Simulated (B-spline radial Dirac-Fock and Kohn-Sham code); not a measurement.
## Scattering functions of Ru³⁺

System: ruthenium as Ru³⁺, [Kr] 4d3 5s2 (an excited configuration).

Method: Dirac-Fock densities. Computed with a B-spline atomic structure program. f₀ is the Fourier transform of the spherical electron density, S the Waller-Hartree incoherent function, and s = sin θ/λ.

```
s (Å⁻¹)      f₀       S
      0  41.000   0.000
   0.09  39.157   2.239
    0.1  38.769   2.637
   0.12  37.927   3.436
   0.14  37.021   4.212
   0.17  35.599   5.313
    0.2  34.162   6.354
   0.24  32.297   7.687
   0.28  30.536   8.977
   0.33  28.501  10.507
   0.39  26.302  12.209
   0.47  23.768  14.303
   0.55  21.655  16.223
   0.65  19.495  18.320
   0.77  17.364  20.388
   0.91  15.207  22.376
   1.08  12.857  24.454
   1.28  10.494  26.583
   1.51   8.443  28.661
   1.78   6.887  30.652
   2.11   5.810  32.539
   2.49   5.061  34.169
   2.95   4.325  35.638
```

f₀ starts at the number of electrons, 41, and has fallen to half at s ≈ 0.60 Å⁻¹. The sum of ⟨r²⟩ over the electrons is 33.78 bohr².
